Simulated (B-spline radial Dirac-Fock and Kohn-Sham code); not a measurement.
**No⁸⁹⁺: scattering cross sections and density moments**

System: nobelium as No⁸⁹⁺, configuration [Ne] 3s2 3p1.

The computed values come from a radial atomic solver: Dirac-Fock densities.

```
Sum of ⟨r⟩                          : 0.7436 bohr
Sum of ⟨r²⟩                         : 0.06978 bohr²
Sum of ⟨1/r⟩                        : 602.87 per bohr
Langevin diamagnetic susceptibility : -0.0553 × 10⁻⁶ cm³/mol
Lamb shielding (α²/3)Σ⟨1/r⟩         : 10700 ppm
```

Coherent scattering is the Thomson cross section weighted by f₀², without anomalous dispersion; incoherent scattering is Klein-Nishina weighted by S. The Lamb formula is the non-relativistic shielding expression. Electron correlation is left out. A dash stands where the photon energy is too low for the impulse approximation behind that column.

| hν (keV) | coherent (b) | incoherent (b) | incoherent per electron (b) |
| --- | --- | --- | --- |
| 1 | 112.4 | – | – |
| 2 | 112.3 | – | – |
| 5 | 111.7 | – | – |
| 8.0478 | 110.6 | – | – |
| 10 | 109.6 | – | – |
| 30 | 91.69 | – | – |
| 100 | 37.80 | 2.754 | 0.212 |
| 500 | 3.425 | 3.183 | 0.245 |
